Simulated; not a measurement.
The protactinium ion Pa71+, configuration [Ar] 3d2 (the NIST ground configuration).

All-electron calculation, scalar-relativistic Kohn-Sham, PBE, spin-unpolarised, spherical densities, point nucleus. Program: a radial shooting solver on a logarithmic mesh with Libxc functionals.

Energy parts (eV):
| part | energy |
|---|---|
| total | -582357.26 |
| kinetic | 706242.80 |
| electron-nucleus | -1342107.27 |
| Hartree | 60242.47 |
| exchange-correlation | -6735.26 |

Orbitals (lengths in bohr, moments of r in powers of bohr; <r^-3> diverges for s and p1/2; r(max) is where P^2 peaks):
orbital,occ.,eigenvalue (eV),<r^-3>,r(max)
1s,2,-118855.3,-,0.008272
2s,2,-26706.15,-,0.04893
2p,6,-23214.30,46030,0.04167
3s,2,-10317.43,-,0.1346
3p,6,-9318.066,12690,0.1358
3d,2,-8580.744,1462,0.1091
4s,0,-5364.363,-,0.2732
4p,0,-4968.552,4964,0.2824

The highest occupied level is 3d at -8580.7 eV. The density falls to 0.001 e/bohr^3 at r = 0.48 bohr. Summed over all electrons, <r^2> = 0.2601 bohr^2, which gives a Langevin (diamagnetic) susceptibility term of -0.206 x 10^-6 cm^3/mol. For comparison, the ionisation energy in NIST's Atomic Spectra Database is 8780 eV (theoretical). In exact Kohn-Sham theory the highest level is minus the ionisation energy, but local and semilocal functionals leave it too shallow, through self-interaction and a potential that decays too fast; potentials with the right tail come closer.

Beside tabulated values, note that spin-unpolarised runs miss the spin-polarisation part of the exchange energy of open shells, and scalar-relativistic runs lack spin-orbit coupling.

Run time: the calculation behind this took 0.09 s (wall time) on one thread (processor not recorded).
